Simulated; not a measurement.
`C[C@@H]1CCC[C@@H](C)C1` at its PBE0-D4/def2-TZVP geometry, where that method's forces vanish. Total charge 0; spin multiplicity 1.

```
atom    x (Å)    y (Å)    z (Å)
  C1  -0.3001  -1.6879  -1.5734
  C2  -1.0908  -0.8583  -0.5692
  C3  -1.3619   0.5591  -1.0757
  C4  -0.1122   1.4294  -1.0740
  C5   0.5336   1.4603   0.3032
  C6   0.8504   0.0606   0.8182
  C7   1.4625   0.1031   2.2074
  C8  -0.4092  -0.8004   0.7983
  H9  -0.8312  -1.7549  -2.5266
 H10   0.6857  -1.2644  -1.7775
 H11  -0.1482  -2.7055  -1.2033
 H12  -2.0596  -1.3541  -0.4346
 H13  -2.1139   1.0258  -0.4276
 H14  -1.7976   0.5191  -2.0794
 H15   0.6099   1.0494  -1.8057
 H16  -0.3653   2.4440  -1.3961
 H17   1.4454   2.0666   0.2856
 H18  -0.1494   1.9471   1.0133
 H19   1.5869  -0.3876   0.1377
 H20   1.7129  -0.8998   2.5638
 H21   0.7631   0.5452   2.9243
 H22   2.3763   0.7033   2.2221
 H23  -0.1716  -1.8144   1.1394
 H24  -1.1157  -0.3858   1.5298
```

Task: For each bond, give half the difference of the two atoms' forces along it (eV/Å; positive pushes the atoms apart) under PBE-D4, r2SCAN-D4, B3LYP-D4, ωB97M-V in def2-TZVPP. (Estimate.)

Result: Computed: 
```json
{"bond": "C1–H10", "length (Å)": "1.092", "PBE-D4": "0.11", "r2SCAN-D4": "-0.04", "B3LYP-D4": "-0.08", "ωB97M-V": "-0.07"}
{"bond": "C1–H11", "length (Å)": "1.093", "PBE-D4": "0.10", "r2SCAN-D4": "-0.03", "B3LYP-D4": "-0.07", "ωB97M-V": "-0.07"}
{"bond": "C2–C3", "length (Å)": "1.529", "PBE-D4": "0.03", "r2SCAN-D4": "0.07", "B3LYP-D4": "0.12", "ωB97M-V": "0.08"}
{"bond": "C2–C8", "length (Å)": "1.529", "PBE-D4": "0.02", "r2SCAN-D4": "0.07", "B3LYP-D4": "0.11", "ωB97M-V": "0.08"}
{"bond": "C2–H12", "length (Å)": "1.097", "PBE-D4": "0.09", "r2SCAN-D4": "-0.06", "B3LYP-D4": "-0.15", "ωB97M-V": "-0.13"}
{"bond": "C3–C4", "length (Å)": "1.523", "PBE-D4": "0.02", "r2SCAN-D4": "0.09", "B3LYP-D4": "0.16", "ωB97M-V": "0.13"}
{"bond": "C3–H13", "length (Å)": "1.097", "PBE-D4": "0.10", "r2SCAN-D4": "-0.04", "B3LYP-D4": "-0.11", "ωB97M-V": "-0.09"}
{"bond": "C3–H14", "length (Å)": "1.095", "PBE-D4": "0.09", "r2SCAN-D4": "-0.05", "B3LYP-D4": "-0.12", "ωB97M-V": "-0.10"}
{"bond": "C5–H17", "length (Å)": "1.095", "PBE-D4": "0.09", "r2SCAN-D4": "-0.05", "B3LYP-D4": "-0.12", "ωB97M-V": "-0.10"}
{"bond": "C5–H18", "length (Å)": "1.099", "PBE-D4": "0.12", "r2SCAN-D4": "-0.03", "B3LYP-D4": "-0.10", "ωB97M-V": "-0.09"}
{"bond": "C6–C7", "length (Å)": "1.519", "PBE-D4": "-0.01", "r2SCAN-D4": "0.08", "B3LYP-D4": "0.13", "ωB97M-V": "0.14"}
{"bond": "C7–H21", "length (Å)": "1.095", "PBE-D4": "0.12", "r2SCAN-D4": "-0.03", "B3LYP-D4": "-0.06", "ωB97M-V": "-0.07"}
{"bond": "C8–H23", "length (Å)": "1.096", "PBE-D4": "0.10", "r2SCAN-D4": "-0.05", "B3LYP-D4": "-0.12", "ωB97M-V": "-0.09"}
{"bond": "C8–H24", "length (Å)": "1.098", "PBE-D4": "0.11", "r2SCAN-D4": "-0.04", "B3LYP-D4": "-0.11", "ωB97M-V": "-0.08"}
```

B3LYP here is the variant with VWN-RPA as its local correlation; programs differ in this.

Wall-clock times of runs on this molecule (24 atoms): wB97M-V/def2-TZVPP single point, 4.9 s; PBE-D4/def2-TZVPP single point, 8.5 s; PBE0-D4/def2-TZVPP single point, 9 s; B97M-V/def2-TZVPP single point, 11 s; B3LYP-D4/def2-TZVPP single point, 12 s; PBE0-D4/def2-TZVP relaxation, 35 s. They ran on one NVIDIA H100 GPU, with 4 threads of AMD EPYC 7R13. The hosts and some GPUs were shared with other jobs. The program was a development build.
